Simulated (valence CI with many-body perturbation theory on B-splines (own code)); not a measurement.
# Level structure of Pa LXXXVII

Calculated by relativistic CI+MBPT: three valence electrons over a frozen Dirac-Fock core [He], a basis of 11 s, 11 p, 10 d, 8 f, 5 g, 2 h functions for each j, with the one-electron correlation potential Σ1, the two-electron term Σ2, the three-electron term Σ3, Breit, model QED; selected CI, second order for the rest, scaled by the run's own slope (own B-spline code, finite nucleus).

The last digits are not significant, and no measured levels were compared; by estimate large intervals hold to a few tenths of a per cent, small ones and those within an open d or f shell to about a per cent.

Levels 181 to 203 of 203, with energies above the lowest level, (2s^2 2p1/2) J=1/2. "Leading %" is the weight of the configuration and term that name the level; weights of strongly mixed levels are sums over their largest components and can fall short, so below about 35 % the name and the second component can differ from the true leading terms, or belong to a minority configuration. In the jj column 3d3/2^4 stands for four electrons in 3d with j = 3/2.

| No. | Configuration | Term | J | E (× 10³ cm⁻¹) | Leading % | Second component | g | Leading jj |
| --- | --- | --- | --- | --- | --- | --- | --- | --- |
| 181 | 2s 2p 5f | 4G | 5/2 | 216960 | 31 | 30 % 2s 2p 5f 2F | 0.900 | 2s 2p1/2 5f5/2 (100 %) |
| 182 | 2s 2p 5f | 4F | 3/2 | 216970 | 46 | 43 % 2s 2p 5f 2D | 0.683 | 2s 2p1/2 5f5/2 (100 %) |
| 183 | 2s 2p 5g | 4F° | 9/2 | 217020 | 26 | 24 % 2s 2p 5g 4G° | 1.103 | 2s 2p1/2 5g9/2 (100 %) |
| 184 | 2s 2p 5f | 2G | 9/2 | 217190 | 43 | 31 % 2s 2p 5f 4G | 1.163 | 2s 2p1/2 5f7/2 (100 %) |
| 185 | 2s 2p 5f | 4D | 7/2 | 217200 | 31 | 30 % 2s 2p 5f 2F | 1.137 | 2s 2p1/2 5f7/2 (100 %) |
| 186 | 2s 2p 5g | 2H° | 9/2 | 217200 | 42 | 30 % 2s 2p 5g 4H° | 0.965 | 2s 2p1/2 5g7/2 (100 %) |
| 187 | 2s 2p 5f | 2D | 5/2 | 217200 | 41 | 27 % 2s 2p 5f 2F | 1.098 | 2s 2p1/2 5f7/2 (100 %) |
| 188 | 2s 2p 5g | 4H° | 7/2 | 217200 | 32 | 31 % 2s 2p 5g 2G° | 0.905 | 2s 2p1/2 5g7/2 (100 %) |
| 189 | 2s 2p 5g | 2F° | 5/2 | 217200 | 43 | 43 % 2s 2p 5g 4G° | 0.772 | 2s 2p1/2 5g7/2 (100 %) |
| 190 | 2s 2p 5g | 2H° | 11/2 | 217340 | 43 | 30 % 2s 2p 5g 4H° | 1.132 | 2s 2p1/2 5g9/2 (100 %) |
| 191 | 2s 2p 5g | 4F° | 9/2 | 217340 | 32 | 31 % 2s 2p 5g 2G° | 1.109 | 2s 2p1/2 5g9/2 (100 %) |
| 192 | 2s 2p 5g | 2F° | 7/2 | 217340 | 42 | 26 % 2s 2p 5g 2G° | 1.068 | 2s 2p1/2 5g9/2 (100 %) |
| 193 | 2p2 5s | 4P | 1/2 | 217460 | 44 | 32 % 2p2 5s 2S | 1.989 | 2p1/2^2 5s (98 %) |
| 194 | 2p2 5p | 2P° | 1/2 | 217620 | 47 | 37 % 2p2 5p 4D° | 0.654 | 2p1/2^2 5p1/2 (98 %) |
| 195 | 2p2 5p | 2P° | 3/2 | 219580 | 36 | 19 % 2p2 5p 4D° | 1.325 | 2p1/2^2 5p3/2 (98 %) |
| 196 | 2p2 5d | 2D | 3/2 | 219660 | 44 | 31 % 2p2 5d 4F | 0.790 | 2p1/2^2 5d3/2 (99 %) |
| 197 | 2p2 3p | 4D° | 7/2 | 219990 | 66 | 34 % 2p2 3p 2F° | 1.288 | 2p3/2^2 3p3/2 (100 %) |
| 198 | 2p2 3p | 2D° | 5/2 | 220000 | 52 | 38 % 2p2 3p 4P° | 1.286 | 2p3/2^2 3p3/2 (100 %) |
| 199 | 2p2 3p | 2P° | 1/2 | 220010 | 53 | 36 % 2p2 3p 2S° | 1.235 | 2p3/2^2 3p3/2 (100 %) |
| 200 | 2p2 5d | 2D | 5/2 | 220180 | 38 | 17 % 2p2 5d 4D | 1.192 | 2p1/2^2 5d5/2 (99 %) |
| 201 | 2p2 5f | 2F° | 5/2 | 220210 | 43 | 29 % 2p2 5f 4G° | 0.848 | 2p1/2^2 5f5/2 (99 %) |
| 202 | 2p2 5f | 2F° | 7/2 | 220450 | 38 | 17 % 2p2 5f 2G° | 1.135 | 2p1/2^2 5f7/2 (99 %) |
| 203 | 2p2 5g | 2G | 7/2 | 220450 | 42 | 27 % 2p2 5g 4H | 0.880 | 2p1/2^2 5g7/2 (99 %) |

Timing: the run behind this took 60 s of wall time on one thread of AMD EPYC 7R43 (Zen 3). The host was shared, so the time is rough.
